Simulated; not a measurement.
Consider the substitution at a C–S bond: `OBSCO` + `[NH2][GeH3]` → `OC[NH][GeH3]` + `OBS`.

Calculated with an electronic-structure code (gas phase, PBE0-D4/def2-TZVP geometries, no zero-point term in ΔE). CBS: MP2 limit from def2 TZ/QZ plus the TZ coupled-cluster correction, frozen cores. Functionals use def2-TZVPP. For Ge outer-core shells are correlated without core-valence functions, which leaves a few kJ/mol of doubt a bond. Scalar relativity is left out up to krypton. One conformer a species, not always the lowest.

**Question.** Is it downhill or uphill in electronic energy at CCSD(T)/CBS, and by how much? (Estimate.)

**Answer.** The program gave: Uphill: ΔE = +5.3 kJ/mol.

**Question.** What do these levels give: PBE-D4, PBE0-D4, ωB97X-V, ωB97M-V, B2PLYP, PBE, r2SCAN, PBE0, HF/def2-TZVPP, MP2/def2-TZVPP, CCSD/def2-TZVPP, CCSD(T)/def2-TZVPP? (Best estimate.)

**Answer.** The program gave: PBE-D4 8.9, PBE0-D4 6.6, ωB97X-V 3.2, ωB97M-V 4.8, B2PLYP 5.0, PBE 8.8, r2SCAN 7.3, PBE0 6.5, HF/def2-TZVPP -2.1, MP2/def2-TZVPP 4.7, CCSD/def2-TZVPP 0.0, CCSD(T)/def2-TZVPP 1.7 kJ/mol.

Largest T1 diagnostic among the species: 0.013.

In def2-TZVPP, CCSD(T) changes the Hartree–Fock value by +3.8 kJ/mol (the triples alone add +1.8 kJ/mol) and MP2 changes it by +6.8 kJ/mol.

Wall times of runs on species here (6 to 11 atoms): PBE-D4/def2-TZVPP single point (4 runs), 0.85 to 2.5 s each; CCSD(T)/def2-TZVPP single point (4 runs), 6 s to 3.1 min each. They ran on 2 to 4 threads of Arm Neoverse V1 or Arm Neoverse V2 (where recorded). Some hosts were shared, and the program was a development build.
